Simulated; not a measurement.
Results of a calculation; reference values are marked as such.
Th+, 89 electrons, occupied as [Rn] 6d1 7s2. Level of theory: scalar-relativistic Kohn-Sham, PBE, spin-polarised, spherical densities, point nucleus; open shells are filled with parallel spins first (spin-orbit coupling, left out, can overturn this in heavy ions) (a radial shooting solver on a logarithmic mesh with Libxc functionals).

X-ray form factor f0, the Fourier transform of the density (f0(0) = 89):

| sin(theta)/lambda (1/angstrom) | f0 (electrons) |
|---|---|
| 0.05 | 87.454 |
| 0.1 | 83.713 |
| 0.15 | 79.286 |
| 0.2 | 74.942 |
| 0.25 | 70.840 |
| 0.3 | 66.996 |
| 0.4 | 60.136 |
| 0.5 | 54.271 |
| 0.6 | 49.158 |
| 0.8 | 40.744 |
| 1 | 34.351 |
| 1.25 | 28.210 |
| 1.5 | 23.382 |
| 2 | 17.051 |

Run time: the run behind this took 0.51 s (wall time) on one thread (processor not recorded).
